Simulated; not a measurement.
CH9FSi3 can be A, `C[SiH2][SiH2][SiH2]F`, or B, `FC[SiH]([SiH3])[SiH3]`.

Gas-phase electronic energies from the program, PBE0-D4/def2-TZVP geometries. CCSD(T)/CBS adds triple-zeta CCSD(T) − MP2 to the extrapolated MP2 energy (def2 sets, frozen cores). DFT in def2-TZVPP. B3LYP here is the variant with VWN-RPA as its local correlation; programs differ in this. Each species was taken in one conformer, which may not be the lowest.

A:

```xyz
14

C     2.0734    0.0595    0.6353
Si    0.6909    1.3124    0.4594
Si   -0.9238    0.5356   -1.0491
Si   -1.8374   -1.4532   -0.2196
F    -0.6311   -2.4035    0.2705
H     2.8121    0.3993    1.3644
H     2.5812   -0.0915   -0.3197
H     1.6779   -0.9037    0.9646
H     1.2197    2.6252   -0.0070
H     0.0164    1.5372    1.7693
H    -0.3188    0.2818   -2.3879
H    -2.0393    1.5106   -1.2172
H    -2.7009   -1.1914    0.9627
H    -2.6203   -2.2184   -1.2254
```

B:

Z-matrix (Å, degrees):
```
C
Si 1 1.908
F 1 1.391 2 110.0
H 1 1.095 2 111.2 3 119.8
H 1 1.095 2 111.2 3 -119.8
Si 2 2.340 1 110.2 3 -61.5
Si 2 2.340 1 110.2 3 61.4
H 2 1.493 1 106.5 3 180.0
H 6 1.488 2 109.6 1 -174.4
H 6 1.489 2 110.6 1 -54.5
H 6 1.486 2 110.3 1 65.9
H 7 1.486 2 110.3 1 -65.9
H 7 1.488 2 109.6 1 174.5
H 7 1.489 2 110.6 1 54.6
```

Q: Which isomer does CCSD(T)/CBS put lower? Give the gap. (Best estimate.)

A: the program gave: A, by 240.0 kJ/mol.

Q: Give E(B) − E(A) in kJ/mol with B2PLYP, HF/def2-TZVPP, CCSD(T)/def2-TZVPP, PBE-D4, B3LYP, B3LYP-D4, CCSD/def2-TZVPP. (An estimate is asked.)

A: The calculation gave: B2PLYP 236.9, HF/def2-TZVPP 238.5, CCSD(T)/def2-TZVPP 234.8, PBE-D4 220.5, B3LYP 230.3, B3LYP-D4 229.9, CCSD/def2-TZVPP 236.3. None reverses the order clearly.

Largest T1 diagnostic: 0.013.

From PBE to PBE0 (25 % exact exchange), in def2-TZVPP and without D4, E(B) − E(A) moves by +7.2 kJ/mol.

Wall-clock times of runs on species here (14 atoms): PBE0-D4/def2-TZVPP single point (2 runs), 1.8 to 2.1 s each; PBE-D4/def2-TZVPP single point (2 runs), 1.8 to 2.4 s each; B3LYP-D4/def2-TZVPP single point (2 runs), 2.1 to 2.4 s each; CCSD(T)/def2-TZVPP single point (2 runs), 4 to 7 s each; PBE0-D4/def2-TZVP relaxation (2 runs), 13 to 36 s each. They ran on one NVIDIA H100 GPU, with 2 threads of AMD EPYC 7R13. The hosts and some GPUs were shared, and the program was a development build.
